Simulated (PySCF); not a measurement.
Al(H)(Me)2(NH3) (C₂H₁₀AlN), SMILES N.[CH3][AlH][CH3] (of its parts, which are bonded in the computed structure), neutral, multiplicity 1. Atoms are numbered in the order given.

```xyz
14

Al     0.5015     0.1988     0.0000
H      2.0756    -0.1327     0.0000
C     -0.2880     0.8553     1.6989
H      0.0428     0.2826     2.5848
H      0.0017     1.9047     1.8890
H     -1.3939     0.8396     1.6914
C     -0.2880     0.8553    -1.6989
H      0.0017     1.9047    -1.8890
H      0.0428     0.2826    -2.5848
H     -1.3939     0.8396    -1.6914
N     -0.2067    -1.7708     0.0000
H      0.1181    -2.2827    -0.8239
H      0.1181    -2.2827     0.8239
H     -1.2292    -1.8081     0.0000
```

The structure is a stationary point at B3LYP-D3(BJ)/def2-SVP. The structure was generated by enumeration; whether it is a known compound was not checked.

Two levels are set side by side: PBE/pcSseg-1 (PySCF) and B3LYP/pcSseg-1 (PySCF). GIAO shifts against NH3 (¹⁵N), TMS (¹H), TMS (¹³C) at the same level; non-relativistic, no solvent, atoms listed together averaged. Differences are taken from unrounded values.

```json
[
 {"quantity": "δ(¹H) of H2 (ppm)", "PBE": "4.60"},
 {"quantity": "δ(¹³C) of C3, C7 (ppm)", "PBE": "-9.6"},
 {"quantity": "δ(¹⁵N) of N11 (ppm)", "PBE": "40.4"}
]
```

These are the PBE values. What does B3LYP give? (The exact figures need the calculation; the answer reports its results.)


| quantity | B3LYP | PBE minus B3LYP |
|---|---|---|
| δ(¹H) of H2 (ppm) | 4.33 | 0.27 |
| δ(¹³C) of C3, C7 (ppm) | -9.3 | -0.3 |
| δ(¹⁵N) of N11 (ppm) | 39.1 | 1.3 |

Rough cost on one machine, each run with all the roots and properties that it gave: B3LYP against PBE within a factor of 2.
